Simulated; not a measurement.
System: SnH₂Cl₂, charge 0, singlet. SnH2Cl2 (SMILES [SnH2]([Cl])[Cl]).
B3LYP-D3(BJ)/def2-TZVP minimum from the program:
```xyz
5

Sn    -0.0053    -0.5316     0.0223
Cl     1.8832     0.8460    -0.0187
Cl    -1.8658     0.8821    -0.0538
H     -0.0271    -1.3367     1.5188
H     -0.0010    -1.4596    -1.4015
```

Property: atomisation energy (electronic, to ground-state atoms), in kJ/mol. Open shells are spin-unrestricted; no spin-orbit coupling. Correlated methods leave the cores frozen (noble-gas shells, and filled d and f shells in the p block). Past Kr the def2 sets carry scalar-relativistic core potentials. CBS(X,Y): correlation extrapolated as X^-3, Hartree-Fock from the larger set. A bracket is a step between two methods taken in the basis named. For partners of very few electrons the exact lower level stands in for a higher one. Spin-orbit terms, left out, reach several kcal/mol for Br and I, and more for heavier atoms.

CCSD(T)/CBS(def2-TZVPP,def2-QZVPP) + [CCSDT(Q) - CCSD(T)]/def2-SVP gives 1233.7 kJ/mol.

How far off this value is PBE/def2-TZVPD, in which direction, and how far these levels: r2SCAN/def2-TZVPD, PBE0/def2-TZVPD, wB97M-V/def2-TZVPD, B2PLYP/def2-TZVPD, CCSD(T)/CBS(def2-TZVPP,def2-QZVPP)?

PBE gives 1198.1 kJ/mol, 35.6 kJ/mol below it. Differences of the others: r2SCAN/def2-TZVPD -18.4; PBE0/def2-TZVPD -44.4; wB97M-V/def2-TZVPD -18.4; B2PLYP/def2-TZVPD -56.2; CCSD(T)/CBS(def2-TZVPP,def2-QZVPP) -1.9 kJ/mol.
